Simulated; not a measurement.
Values are calculated unless marked as measured or tabulated.
Sg2+, 104 electrons, occupied as [Rn] 5f14 6d3 7s1.

Level of theory: scalar-relativistic Kohn-Sham, r2SCAN, spin-polarised, spherical densities, finite nucleus; open shells are filled with parallel spins first (spin-orbit coupling, left out, can overturn this in heavy ions); meta-GGA in the generalised Kohn-Sham scheme; Fermi nuclear charge, rms radius 5.97 fm (estimated from 0.836 A^(1/3) + 0.57 fm) (a radial shooting solver on a logarithmic mesh with Libxc functionals).

Energy parts (hartree):
total: -40458.6254
kinetic: 51260.6436
electron-nucleus: -105712.7391
Hartree: 14607.0847
exchange-correlation: -613.6146

Orbitals (lengths in bohr, moments of r in powers of bohr):
\begin{tabular}{lrrr}
orbital & occ. & eigenvalue (hartree) & <r^4> \\ \hline
1s up & 1 & -6096.287 & 8.802e-08 \\
1s down & 1 & -6096.287 & 8.802e-08 \\
2s up & 1 & -1210.475 & 0.00001112 \\
2s down & 1 & -1210.471 & 0.00001112 \\
2p up & 3 & -943.5080 & 0.00001217 \\
2p down & 3 & -943.5043 & 0.00001217 \\
3s up & 1 & -320.2620 & 0.0003922 \\
3s down & 1 & -320.2617 & 0.0003922 \\
3p up & 3 & -248.2036 & 0.0005381 \\
3p down & 3 & -248.2032 & 0.0005381 \\
3d up & 5 & -199.0361 & 0.0004281 \\
3d down & 5 & -199.0339 & 0.0004281 \\
4s up & 1 & -89.17816 & 0.007422 \\
4s down & 1 & -89.17525 & 0.007422 \\
4p up & 3 & -65.74778 & 0.01134 \\
4p down & 3 & -65.74551 & 0.01133 \\
4d up & 5 & -46.92210 & 0.01386 \\
4d down & 5 & -46.91907 & 0.01386 \\
4f up & 7 & -28.67173 & 0.01326 \\
4f down & 7 & -28.66877 & 0.01326 \\
5s up & 1 & -22.16470 & 0.1153 \\
5s down & 1 & -22.15656 & 0.1153 \\
5p up & 3 & -14.56550 & 0.2017 \\
5p down & 3 & -14.55914 & 0.2018 \\
5d up & 5 & -7.90331 & 0.3674 \\
5d down & 5 & -7.89781 & 0.3665 \\
5f up & 7 & -1.78373 & 1.470 \\
5f down & 7 & -1.76717 & 1.366 \\
6s up & 1 & -4.06405 & 2.499 \\
6s down & 1 & -4.03667 & 2.401 \\
6p up & 3 & -2.21127 & 6.710 \\
6p down & 3 & -2.14005 & 6.089 \\
6d up & 3 & -0.78745 & 37.42 \\
6d down & 0 & -0.64983 & 38.47 \\
7s up & 1 & -0.84975 & 82.68 \\
7s down & 0 & -0.68134 & 102.0 \\
\end{tabular}

The highest occupied level is 6d up at -21.428 eV. The spin density at the nucleus is 945 e/bohr^3 (1s 5, 2s -6, 3s 5, 4s 8, 5s 3, 6s -118, 7s 1049). For comparison, the ionisation energy in NIST's Atomic Spectra Database is 25.8 eV (semi-empirical). In exact Kohn-Sham theory the highest level is minus the ionisation energy, but local and semilocal functionals leave it too shallow, through self-interaction and a potential that decays too fast; potentials with the right tail come closer. The electron density at the nucleus is 2.34e+07 e/bohr^3 (large components only).

Run time: the calculation behind this took 5.7 s of wall time on one thread (processor not recorded).
